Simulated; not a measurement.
A geometry relaxed with PBE0-D3(BJ)/def2-TZVP, charge 1, multiplicity 3:

```xyz
4

N     -0.6825     0.1308     0.2832
S      0.7095     0.6287    -0.2606
H     -1.4753    -0.3167    -0.1953
H      1.4484    -0.4427     0.1727
```

**Question.** Write the SMILES and the bond lengths and angles.

**Answer.** `[NH+]S`
Bonds (Å): N1–S2 1.575, N1–H3 1.028, S2–H4 1.372. Angles (°): S2–N1–H3 131.2, N1–S2–H4 96.9.
